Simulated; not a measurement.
Values are calculated unless marked as measured or tabulated.
Task: Coherent X-ray form factor from a spherical all-electron density. Code: a radial shooting solver on a logarithmic mesh with Libxc functionals. Model: scalar-relativistic Kohn-Sham, PBE, spin-polarised, spherical densities, finite nucleus; Fermi nuclear charge, rms radius of each element as measured or else 0.836 A^(1/3) + 0.57 fm.

sin(theta)/lambda (1/angstrom),f0 (electrons)
0.05,68.848
0.1,68.396
0.15,67.656
0.2,66.645
0.25,65.389
0.3,63.918
0.4,60.461
0.5,56.552
0.6,52.459
0.8,44.538
1,37.710
1.25,30.944
1.5,25.757
2,18.745

The species is in the configuration that NIST lists as its ground one. Which atom or ion scatters so?

Result: The curium ion Cm27+, [Xe] 4f14 5d1. Extrapolating in s^2 from the first two rows gives f0(0) = 69.0, near the electron count 69; among species with that count, the fall with angle is slower the higher Z, and the table is that of Z = 96; from so few rows the species is fixed only to a neighbour or two.

Cost: the calculation behind this needed 0.25 s (wall time) on one thread (processor not recorded).
